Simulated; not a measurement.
Charge is removed step by step from the 7s up level of Bk+, starting from [Rn] 5f9 7s(up 1, down 0). Calculated with a radial shooting solver on a logarithmic mesh with Libxc functionals: non-relativistic Kohn-Sham, r2SCAN, spin-polarised, spherical densities, point nucleus; open shells are filled with parallel spins first (spin-orbit coupling, left out, can overturn this in heavy ions); meta-GGA in the generalised Kohn-Sham scheme; relativity is left out, which matters for an element this heavy.

removed (e)	E - E(0) (eV)	eigenvalue (eV)
0	0.000	-8.154
0.1	0.837	-8.587
0.2	1.717	-9.016
0.3	2.640	-9.438
0.4	3.605	-9.850
0.5	4.610	-10.248
0.6	5.654	-10.628
0.7	6.734	-10.981
0.8	7.848	-11.295
0.9	8.991	-11.546

The mean slope of the eigenvalue, de/dn, is 3.77 eV per electron.

Time and hardware: 10 timed runs behind this took 0.25 to 0.71 s of wall time each (median 0.26 s), on one thread (processor not recorded).
